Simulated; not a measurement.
`C[Se][Zr]([F])([F])[F]`. Total charge 0; spin multiplicity 1. Zr takes the def2 core potential.

Z-matrix (Å, degrees):
```
C
Zr 1 3.108
Se 1 1.975 2 54.8
H 1 1.087 2 124.8 3 88.2
H 1 1.095 2 58.9 3 179.4
H 1 1.087 2 124.1 3 -88.8
F 2 1.891 1 148.9 3 -0.0
F 2 1.898 1 85.9 3 126.0
F 2 1.898 1 85.9 3 -126.0
```

(1) List the harmonic frequencies (cm⁻¹, unscaled) at PBE0-D4/def2-TZVP. (Estimate.)

(2) Is this a minimum?

(3) Give the ideal-gas thermochemistry at 298.15 K and 1 bar (rigid rotor, harmonic oscillator; point group Cs, symmetry number 1).

(4) Rotational constants (cm⁻¹)?

Results:

(1) The calculation gave: 48, 63, 77, 114, 121, 152, 165, 168, 301, 588, 663, 671, 682, 904, 926, 1330, 1439, 1476, 3045, 3145, 3197.

(2) Yes, all 21 modes are real.

(3) Zero-point energy 115.3 kJ/mol; H(298) − E = 143.0 kJ/mol; entropy 428.3 J/(mol·K), of which translation 177.3, rotation 124.1, vibration 126.9; G(298) − E = 15.3 kJ/mol. Modes under 100 cm⁻¹ are hindered rotations or soft bends, so the harmonic entropy is rough.

(4) 0.07115, 0.03066, 0.02785.

Wall times of runs on this molecule (9 atoms): PBE0-D4/def2-TZVP vibrational analysis, 4.4 min; PBE0-D4/def2-TZVP relaxation, 4.7 min. They ran on 4 threads of Arm Neoverse V1. The hosts were shared with other jobs. The program was a development build.
